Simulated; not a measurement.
Task: These are the eigenvalues of the occupied orbitals of an atom or ion with whole-number occupations (Ry). Method: Dirac Kohn-Sham, LDA (Slater exchange, Perdew-Wang correlation), spin-unpolarised, spherical densities, finite nucleus; Fermi nuclear charge, rms radius of each element as measured or else 0.836 A^(1/3) + 0.57 fm; computed with a radial shooting solver on a logarithmic mesh with Libxc functionals.

orbital  eigenvalue
1s1/2     -9427.614
2s1/2     -1790.198
2p1/2     -1731.539
2p3/2     -1383.589
3s1/2     -458.2572
3p1/2     -430.9208
3p3/2     -349.8667
3d3/2     -306.1764
3d5/2     -290.1235
4s1/2     -119.7643
4p1/2     -107.1781
4p3/2     -85.57311
4d3/2     -65.45021
4d5/2     -61.53382
4f5/2     -35.01055
4f7/2     -33.95281
5s1/2     -27.31742
5p1/2     -22.23791
5p3/2     -16.82018
5d3/2      -9.33718
5d5/2      -8.52803
6s1/2      -4.09976
6p1/2      -2.59106
6p3/2      -1.71293
5f5/2      -0.55640
5f7/2      -0.45356
7s1/2      -0.34535
6d3/2      -0.18857
6d5/2      -0.14577

Which element is it, and in what charge state? The configuration may be excited. Open shells, if any, are shared by 2j + 1.

Result: Z = 96, curium, charge 0: Cm in [Rn] 5f7 6d1 7s2. The list shows which subshells hold electrons but not how many an open one holds; the 1s level, -4713.8 hartree, gives Z - s = 97.1 by -(Z - s)^2/2, which with screening and relativity narrows Z to a few neighbours, and the depths of the outer levels then fix element, charge and occupations together.

Run time: the calculation behind this took 0.24 s of wall time on one thread (processor not recorded).
